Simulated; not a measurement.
All-electron atom: Og in [Rn] 5f14 6d10 7s2 7p4 7d2 (a chosen configuration; the ground configuration is not known). All-electron calculation, scalar-relativistic Kohn-Sham, XLYP, spin-unpolarised, spherical densities, finite nucleus; Fermi nuclear charge, rms radius 6.14 fm (estimated from 0.836 A^(1/3) + 0.57 fm). Program: a radial shooting solver on a logarithmic mesh with Libxc functionals.

Radial electron density D(r) = 4 pi r^2 rho(r):

r (bohr),D(r) (e/bohr)
0.0007114,71.13
0.001004,95.89
0.001404,124.0
0.001981,154.2
0.002772,179.8
0.00391,194.2
0.005515,190.2
0.007718,171.2
0.01089,157.1
0.01523,177.4
0.02149,230.1
0.03031,250.7
0.04242,210.7
0.05983,210.9
0.08372,253.2
0.1181,196.6
0.1666,187.6
0.2331,177.4
0.3288,90.04
0.4601,88.54
0.6491,56.48
0.9156,31.01
1.281,17.09
1.807,7.314
2.529,3.065
3.567,1.098
5.032,0.4297
7.041,0.1976
9.932,0.05828
13.9,0.009107
19.61,0.0004448

D(r) has 5 maxima, at r = 0.00434, 0.0282, 0.0837, 0.195, 0.446 bohr, and minima at 0.0110, 0.0506, 0.142, 0.365 bohr, inside which lie 1.76, 10.38, 30.18, 62.70 electrons.

Cost: the calculation behind this took 0.21 s of wall time on one thread (processor not recorded).
